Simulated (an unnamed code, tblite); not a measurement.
Cost and result up the ladder for Ag(CO)(SMe) (C₂H₃AgOS) (8 atoms). Total charge 0; singlet. Geometry: PBE0-D4/def2-SVP.

```xyz
8

Ag   -0.632    1.241   -0.459
C    -0.131    2.983   -1.363
O     0.164    3.947   -1.868
S    -1.290   -0.714    0.572
C     0.241   -1.694    0.743
H     0.990   -1.189    1.370
H     0.691   -1.936   -0.230
H    -0.033   -2.638    1.236
```

The unnamed code on 4 threads of Arm Neoverse V2 on a shared host; xTB runs through tblite. Times are rough, summed over both states, and most runs start from the orbitals of an earlier one. PBE0-D4/def2-TZVP serves as the yardstick here, not as an exact answer. The other state is a doublet.

In the def2 sets Ag takes a core potential; there is no spin–orbit coupling. The xTB rows come from tblite.

Raw xTB energies of ions are shifted by several eV.

| level | functions | wall time | vertical IE (eV) | difference from PBE0-D4/def2-TZVP (eV) |
| --- | --- | --- | --- | --- |
| GFN1-xTB | 36 | – | 13.51 | 5.81 |
| GFN2-xTB | 33 | – | 12.69 | 4.99 |
| PBE-D4/def2-TZVP (with forces) | 188 | 5.1 s | 7.83 | 0.13 |
| PBE0-D4/def2-TZVP | 188 | 6.7 s | 7.70 | 0.00 |
| r2SCAN-D4/def2-TZVP | 188 | 11 s | 7.76 | 0.07 |
